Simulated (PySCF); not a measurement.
## [Gd(mal)]2+ at several levels of theory

Computed with PySCF 2.14.0 (density fitting, no spin-orbit coupling) at the geometry relaxed with PBE0:

```xyz
9
[Gd(mal)]2+ (singlet in the valence; each metal's 4f electrons, 7 of them, lie in its core potential, out of spins and levels)
Gd    0.0000    0.0000   -0.5293
O     1.3003    0.0000    1.0772
O    -1.3003    0.0000    1.0772
C     1.2173    0.0000    2.3767
C    -1.2173    0.0000    2.3767
C     0.0000    0.0000    3.0533
H     2.1759    0.0000    2.9180
H    -2.1759    0.0000    2.9180
H     0.0000    0.0000    4.1459
```

```json
{"level": "PBE0", "basis": "Gd lcecp-1-SVP with ECP53, O def2-SVP, C def2-SVP, H def2-SVP", "state": "singlet", "HOMO (eV)": "-16.89", "gap (eV)": "4.53", "charge on Gd1 (e)": "1.85", "population of f-type functions on Gd1 (polarisation alone where 4f lies in the core)": "0.06", "dipole about the centre of mass (D)": "0.25", "largest force component (eV/Å)": "0.01"}
{"level": "BLYP", "basis": "the same", "state": "singlet", "HOMO (eV)": "-15.80", "gap (eV)": "2.63", "charge on Gd1 (e)": "1.70", "population of f-type functions on Gd1 (polarisation alone where 4f lies in the core)": "0.06", "dipole about the centre of mass (D)": "0.37", "largest force component (eV/Å)": "0.84"}
{"level": "PBE0", "basis": "Gd lcecp-1-TZVP with ECP53, O def2-TZVP, C def2-TZVP, H def2-TZVP", "state": "singlet", "HOMO (eV)": "-16.77", "gap (eV)": "4.53", "charge on Gd1 (e)": "1.98", "population of f-type functions on Gd1 (polarisation alone where 4f lies in the core)": "0.07", "dipole about the centre of mass (D)": "0.25", "largest force component (eV/Å)": "0.51"}
```

In the lcecp rows the 4f levels are missing from HOMO and gap, and the state counts the valence alone.

Charges are Mulliken's, which hang on the basis. The relaxation used the grid (50, 194), these runs (75, 302) or, all-electron (x2c bases, spin-free X2C Hamiltonian), (99, 590).

**Question.** What does M06-L with Gd lcecp-1-SVP with ECP53, O def2-SVP, C def2-SVP, H def2-SVP give here?

**Answer.** state singlet, HOMO (eV) -15.96, gap (eV) 3.05, charge on Gd1 (e) 1.91, population of f-type functions on Gd1 (polarisation alone where 4f lies in the core) 0.05, dipole about the centre of mass (D) 0.49, largest force component (eV/Å) 0.76. Time: 12 s on 2 threads of Arm Neoverse V1, with other jobs on the host, from an already converged density.

In the first row's basis the gap widens with exact exchange: 2.6 to 3.0 eV for BLYP, M06-L (none); 4.5 eV for PBE0 (a fixed share).

An lcecp potential fixes the number of 4f electrons, so in runs with it no electron can move into or out of that shell.
